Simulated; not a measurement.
Reaction (formal exchange of groups at the Si–H bond): `OB1O[SiH2]1` + `CCC(C)N` → `C[SiH]1OB1O` + `CCCN`

Computed with an electronic-structure code on PBE0-D4/def2-TZVP structures; ΔE is electronic, products minus reactants. CBS: MP2 limit from def2 TZ/QZ plus the TZ coupled-cluster correction, frozen cores. DFT in def2-TZVPP. B3LYP here is the variant with VWN-RPA as its local correlation; programs differ in this. One conformer a species, not always the lowest.

Problem. Is it downhill or uphill in electronic energy at CCSD(T)/CBS, and by how much? (Estimate.)

Solution. The calculation gave: Downhill: ΔE = -37.9 kJ/mol.

Problem. What do these levels give: PBE-D4, r2SCAN-D4, ωB97M-V, B2PLYP, PBE, r2SCAN, B3LYP, HF/def2-TZVPP, SCS-MP2/def2-TZVPP, CCSD/def2-TZVPP, CCSD(T)/def2-TZVPP, HF/def2-QZVPP? (Estimate.)

Solution. The program gave: PBE-D4 -40.8, r2SCAN-D4 -40.8, ωB97M-V -40.4, B2PLYP -42.1, PBE -43.6, r2SCAN -41.6, B3LYP -45.1, HF/def2-TZVPP -43.0, SCS-MP2/def2-TZVPP -36.6, CCSD/def2-TZVPP -37.7, CCSD(T)/def2-TZVPP -36.4, HF/def2-QZVPP -43.0 kJ/mol.

Largest T1 diagnostic among the species: 0.015.

The D4 term adds +4.3 kJ/mol with B3LYP and +2.3 kJ/mol with PBE0; it sums over pairs of atoms, weighted by their polarisabilities, and B3LYP, whose exchange is more repulsive, gets the larger term. In def2-TZVPP, CCSD(T) changes the Hartree–Fock value by +6.6 kJ/mol (the triples alone add +1.3 kJ/mol) and MP2 changes it by +5.8 kJ/mol.

Wall-clock times of runs on species here (7 to 16 atoms): PBE-D4/def2-TZVPP single point (4 runs), 1.9 to 3.7 s each; B97M-V/def2-TZVPP single point (3 runs), 7 to 11 s each; MP2/def2-QZVPP single point (4 runs), 12 to 35 s each; PBE0-D4/def2-TZVP vibrational analysis (3 runs), 73 s to 4 min each. They ran on 2 to 4 threads of various Arm Neoverse and Intel Xeon processors. The hosts were shared, so the times are rough. The program was a development build.
